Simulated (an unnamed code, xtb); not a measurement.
**CH5AlFO+: which of two structures lies lower**

Structure I: a singlet given by its coordinates. Structure II: a singlet given by its coordinates. Both are isolated ions in the gas phase, relaxed with PBE-D3(BJ)/def2-SVP.

I (Å):

```yaml
atoms:
  - { symbol: C, position_ang: [-0.2797, 1.5957, -0.6811] }
  - { symbol: Al, position_ang: [-0.3219, -0.1988, 0.4879] }
  - { symbol: F, position_ang: [-1.1586, 0.2234, 1.8381] }
  - { symbol: O, position_ang: [0.4895, -1.3693, -0.3627] }
  - { symbol: H, position_ang: [-0.8574, 2.1786, 0.0615] }
  - { symbol: H, position_ang: [-0.8698, 0.8037, -1.2230] }
  - { symbol: H, position_ang: [0.7664, 1.3275, -0.3605] }
  - { symbol: H, position_ang: [-0.0373, 2.2567, -1.5424] }
  - { symbol: H, position_ang: [0.7024, -2.3053, -0.2047] }
```

Close contacts (Å): C1–Al2 2.14, Al2–F3 1.64, Al2–O4 1.66, C1–H5 1.11, C1–H6 1.13, C1–H7 1.13, C1–H8 1.11, Al2–H6 2.06, Al2–H7 2.06, O4–H9 0.97.

II (Å):

```xyz
9

C    -1.6096    2.6416   -0.1174
Al   -1.1954    1.1885    1.0532
F    -1.8109   -0.1367    1.8274
O     0.6001    1.0589    1.6615
H    -2.7011    2.6537   -0.3150
H    -1.0821    2.5312   -1.0878
H    -1.3236    3.6158    0.3302
H     1.3692    1.6375    1.4664
H     0.8840    0.3335    2.2637
```

Close contacts (Å): C1–Al2 1.91, Al2–F3 1.65, Al2–O4 1.90, C1–H5 1.11, C1–H6 1.11, C1–H7 1.11, O4–H8 0.98, O4–H9 0.98.

**Question.** Which of the two would you expect CCSD(T)/def2-TZVP electronic energies to favour?

**Answer.** Structure II; the calculation gives E(II) − E(I) = −10.2 kcal/mol.

Level by level:

```
              level             geometry  E(II) − E(I) (kcal/mol)  departure from the last row (kcal/mol)  job, with rough time for the two
PBE-D3(BJ)/def2-SVP  PBE-D3(BJ)/def2-SVP                     −12.8                                    −2.6                optimisation, 44 s
       HF/def2-TZVP  PBE-D3(BJ)/def2-SVP                     −13.9                                    −3.7           part of the CCSD(T) run
      MP2/def2-TZVP  PBE-D3(BJ)/def2-SVP                      −9.2                                    +0.9           part of the CCSD(T) run
  CCSD(T)/def2-TZVP  PBE-D3(BJ)/def2-SVP                     −10.2                                                        single point, 54 s
```

The levels shown agree on the order. The largest departure from CCSD(T)/def2-TZVP is that of HF/def2-TZVP, 3.7 kcal/mol. Levels run at GFN2-xTB geometries aren't shown.

With harmonic frequencies from PBE-D3(BJ)/def2-SVP (ideal gas, rigid rotor, one conformer each, 298.15 K, 1 atm): on the last row, ΔE + ΔZPE = −9.4 kcal/mol. A mode under 50 cm⁻¹ makes harmonic enthalpies and free energies unreliable, so none is given.

The correlated steps freeze 8 core orbitals. Programs: unnamed code; the last row on 2 threads of AMD EPYC 7R43 64-Core Processor (Zen 3) on a shared host.
